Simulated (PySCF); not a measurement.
GaH5Si, SMILES [SiH3][GaH2]. Atoms are numbered in the order given.

```xyz
7

Ga     0.0198    -0.3772    -0.7284
H     -1.2946    -0.5086    -1.5831
H      1.3546    -0.9556    -1.3258
Si    -0.0356     0.7263     1.4172
H     -0.0730     2.2020     1.1987
H      1.1539     0.4251     2.2599
H     -1.2559     0.3605     2.1894
```
Charge 0, spin multiplicity 1.

Coordinates come from a PBE0-D3(BJ)/def2-TZVP optimisation.

Computed with PySCF with PBE/def2-TZVPD.

Mulliken values depend strongly on the basis, most of all with diffuse functions as here. ESP charges are fitted to the potential on shells at 1.4 to 2.0 van der Waals radii. Atomic charges (e):

| atom | IAO | ESP fit | meta-Löwdin | Mulliken |
|---|---|---|---|---|
| Ga1 | 0.30 | … | 0.14 | 0.32 |
| H2 | -0.11 | … | -0.05 | -0.12 |
| H3 | -0.11 | … | -0.05 | -0.12 |
| Si4 | 0.18 | … | 0.14 | -0.03 |
| H5 | -0.08 | … | -0.05 | -0.02 |
| H6 | -0.08 | … | -0.06 | -0.01 |
| H7 | -0.08 | … | -0.06 | -0.02 |

Task: Fill in the missing entries. (Estimate from the structure and the level; the computed values follow.)

Result: 
- Ga1, ESP fit: 0.60
- H2, ESP fit: -0.22
- H3, ESP fit: -0.22
- Si4, ESP fit: -0.13
- H5, ESP fit: -0.01
- H6, ESP fit: -0.01
- H7, ESP fit: -0.01
